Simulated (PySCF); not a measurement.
C5H5Ga, singlet, at a GFN2-xTB geometry (such geometries of metal compounds can be far from the true shape).

Here is a job for PySCF.
```python
from pyscf import gto, scf

mol = gto.Mole()
mol.atom = '''
    Ga    0.820468    0.078348   -0.843935
    C    -0.226645   -1.091313    1.117970
    C    -1.236943   -0.969814    0.147044
    C    -1.527804    0.397400   -0.008801
    C    -0.697268    1.120886    0.865807
    C     0.106893    0.200811    1.562190
    H     0.140499   -2.016411    1.534578
    H    -1.776663   -1.785852   -0.307871
    H    -2.328606    0.808601   -0.603606
    H    -0.752564    2.181502    1.056068
    H     0.773428    0.435549    2.377539
'''
mol.basis = '6-311g**'
mol.charge = 0
mol.spin = 0
mol.verbose = 4
mol.build()

mf = scf.RHF(mol)
mf = mf.density_fit(auxbasis='def2-universal-jkfit')
mf.kernel()
```

Question: Estimate the Mulliken (on the basis functions themselves) charges in atom order that DF-HF/6-311G** in PySCF returns for this input.

Answer: Ga1 0.30, C2 -0.17, C3 -0.17, C4 -0.17, C5 -0.17, C6 -0.17, H7 0.11, H8 0.11, H9 0.11, H10 0.11, H11 0.11

Question: Estimate the HOMO energy that DF-HF/6-311G** returns for this input.

Answer: -8.67 eV

Question: Predict the total energy from DF-HF/6-311G**.

Answer: -2115.4916 Eh
